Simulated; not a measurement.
Someone proposes this structure and relaxes it. [H6NSi2]+ (intended: bonds 1 H–N, 5 H–Si, 2 N–Si), all coordinates scaled by 0.88.

```xyz
9

Si     1.4813    -0.3264    -0.2523
N      0.2791     0.3513     0.2412
Si    -1.3157     0.0686     0.0669
H      1.3065    -1.3594    -0.9743
H      2.6235     0.1428     0.0537
H      0.4106     1.0652     0.7594
H     -1.5425    -0.9002     0.8773
H     -1.4195    -0.2384    -1.1753
H     -1.8234     1.1965     0.4035
```
Charge +1, spin multiplicity 1.

Calculation: B3LYP (VWN5)/def2-TZVP, restricted.

After 14 energy evaluations the energy has fallen by 4.32 eV and the intended bonds are there. The end point (Cs): minimum.

Final geometry:
```xyz
9

Si     1.6393    -0.2510    -0.3865
N      0.3334     0.3042     0.4377
Si    -1.4438     0.0587     0.1043
H      1.4028    -1.0713    -1.5751
H      2.9837     0.0879     0.0878
H      0.5297     0.8720     1.2607
H     -1.9891    -0.6284     1.2846
H     -1.4472    -0.7725    -1.1117
H     -2.0089     1.4006    -0.1017
```

Bonds are judged by distance (1.2 times the sum of covalent radii, 1.32 for bridging hydrogen, 1.5 where pieces are held stiffly; atoms across a flat four-ring of two O, N, S or halogen bridges, and doubly bridged s-block atoms, are not joined).
